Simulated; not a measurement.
Reactions of CH3BrOSi (`CO[Si]Br`).

Isolated molecules relaxed with PBE0-D4/def2-TZVP; ΔE leaves out vibrations. CBS: MP2 limit from def2 TZ/QZ plus the TZ coupled-cluster correction, frozen cores. This one scheme is used for every species. DFT in def2-TZVPP. Elements past krypton have def2 core potentials. For Br, Cd, Ga, Se, Sn outer-core shells are correlated without core-valence functions, which leaves a few kJ/mol of doubt a bond. Scalar relativity is left out up to krypton. One conformer a species, not always the lowest.

| reaction | CCSD(T)/CBS(def2) (kcal/mol) |
| --- | --- |
| `CO[Si]Br` + `[CH3][SnH]([NH2])[F]` → `F[Si]Br` + `C[O][SnH]([CH3])[NH2]` | ? |
| `CO[Si]Br` + `CC[SiH2][SeH]` → `CC[Si]OC` + `[SeH][SiH2]Br` | 17.3 |
| `CO[Si]Br` + HBr → `Br[Si]Br` + CH₃OH | 6.0 |
| `CO[Si]Br` + `NBCBr` → `CNBCBr` + `O[Si]Br` | -2.1 |
| `CO[Si]Br` + H₂S → `S[Si]Br` + CH₃OH | 11.0 |
| `CO[Si]Br` + `CO[SiH2]OC` → `CO[SiH]` + `CO[SiH](Br)OC` | ? |
| `CO[Si]Br` + `[OH][GaH][SH]` → `S[Si]Br` + `C[O][GaH][OH]` | 19.1 |
| `CO[Si]Br` + `N=CCO` → `COCC=N` + `O[Si]Br` | ? |
| `CO[Si]Br` + `[OH][Cd][Br]` → `CO[Si]O` + `[Br][Cd][Br]` | -33.5 |
| `CO[Si]Br` + HCl → `Cl[Si]Br` + CH₃OH | 6.1 |

Fill in the missing values. (Estimate.)

The calculation gave: `CO[Si]Br` + `[CH3][SnH]([NH2])[F]` → `F[Si]Br` + `C[O][SnH]([CH3])[NH2]`: +5.8 kcal/mol; `CO[Si]Br` + `CO[SiH2]OC` → `CO[SiH]` + `CO[SiH](Br)OC`: +12.2 kcal/mol; `CO[Si]Br` + `N=CCO` → `COCC=N` + `O[Si]Br`: +2.4 kcal/mol.

Largest T1 diagnostic: 0.015, for `CO[SiH]`.

Wall-clock times of runs on species here (2 to 14 atoms): PBE0-D4/def2-TZVPP single point (27 runs), 0.2 to 9.6 s each on 2 to 4 threads, plus one NVIDIA H100 GPU for 2 of the runs; PBE0-D4/def2-TZVP vibrational analysis (22 runs), 1.5 s to 3.4 min each on 2 to 4 threads, plus one NVIDIA H100 GPU for one of the runs. They ran on various AMD EPYC, Arm Neoverse and Intel Xeon processors (where recorded). Some hosts and some GPUs were shared with other jobs. The program was a development build.
